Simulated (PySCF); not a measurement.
Changing a parent structure: benzenoid

All values: TDDFT PBE0/def2-SVP, gas phase, PySCF SCF with an in-house response code, fitting set def2-universal-JFIT up to Ne and JKFIT beyond, grid level 1 (kernel 0), vertical, one conformer each, geometries GFN2-xTB; core orbitals frozen in the response, virtual orbitals above 1.5 Eh left out. The lowest 6 singlets were sought, and the brightest is taken among them. The runs took 0.8 to 4 CPU minutes each on shared server CPUs.

Spin-orbit coupling is left out, which matters for the heavier atoms here. The basis has no diffuse functions, so the polarisability comes out too low.

Parent: triphenylene (C18H12), SMILES c1ccc2c(c1)c1ccccc1c1ccccc21.

```json
{
  "HOMO-LUMO gap": "5.29 eV",
  "S1": "4.15 eV",
  "polarisability": "195 bohr³",
  "HOMO": "-6.37 eV",
  "T1 (TDA)": "3.23 eV"
}
```

**Question.** One of these relatives shows the changes HOMO-LUMO gap -1.53 eV, S1 -1.11 eV, polarisability +33 bohr³, HOMO +0.68 eV, T1 (TDA) -1.42 eV against the parent. Which?
A. [CH3][Ge]1([CH3])[CH]=c2c(c3ccccc3c3ccccc23)=[CH]1
B. C1=Cc2c(c3ccccc3c3ccccc23)C1
C. c1ccc2c(c1)c1ccccc1c1[se]ccc21
D. c1ccc2c(c1)c1ccccc1c1cscc21
E. O=P1(c2ccccc2)C=c2c(c3ccccc3c3ccccc23)=C1
F. C1=c2c(c3ccccc3c3ccccc23)=CC1
G. c1ccc2c(c1)c1ccccc1c1cpccc21

**Answer.** A.

**Question.** Give the changes for all of them.

**Answer.** 
```json
{"relative": "c1ccc2c(c1)c1ccccc1c1cpccc21", "change of HOMO-LUMO gap / eV": "-0.64", "change of S1 / eV": "-0.28", "change of polarisability / bohr³": "+17", "change of HOMO / eV": "-0.04", "change of T1 (TDA) / eV": "-0.41"}
{"relative": "c1ccc2c(c1)c1ccccc1c1[se]ccc21", "change of HOMO-LUMO gap / eV": "-0.51", "change of S1 / eV": "-0.17", "change of polarisability / bohr³": "0", "change of HOMO / eV": "+0.28", "change of T1 (TDA) / eV": "-0.29"}
{"relative": "[CH3][Ge]1([CH3])[CH]=c2c(c3ccccc3c3ccccc23)=[CH]1", "change of HOMO-LUMO gap / eV": "-1.53", "change of S1 / eV": "-1.11", "change of polarisability / bohr³": "+33", "change of HOMO / eV": "+0.68", "change of T1 (TDA) / eV": "-1.42"}
{"relative": "C1=Cc2c(c3ccccc3c3ccccc23)C1", "change of HOMO-LUMO gap / eV": "-0.82", "change of S1 / eV": "-0.34", "change of polarisability / bohr³": "-11", "change of HOMO / eV": "+0.61", "change of T1 (TDA) / eV": "-0.64"}
{"relative": "O=P1(c2ccccc2)C=c2c(c3ccccc3c3ccccc23)=C1", "change of HOMO-LUMO gap / eV": "-1.72", "change of S1 / eV": "-1.38", "change of polarisability / bohr³": "+66", "change of HOMO / eV": "+0.21", "change of T1 (TDA) / eV": "-1.55"}
{"relative": "c1ccc2c(c1)c1ccccc1c1cscc21", "change of HOMO-LUMO gap / eV": "-0.50", "change of S1 / eV": "-0.04", "change of polarisability / bohr³": "-9", "change of HOMO / eV": "+0.25", "change of T1 (TDA) / eV": "-0.34"}
{"relative": "C1=c2c(c3ccccc3c3ccccc23)=CC1", "change of HOMO-LUMO gap / eV": "-1.14", "change of S1 / eV": "-0.65", "change of polarisability / bohr³": "-12", "change of HOMO / eV": "+0.70", "change of T1 (TDA) / eV": "-1.07"}
```

Hardware used for the timed run behind this: 2 threads of Arm Neoverse V1. The host was shared with other jobs.
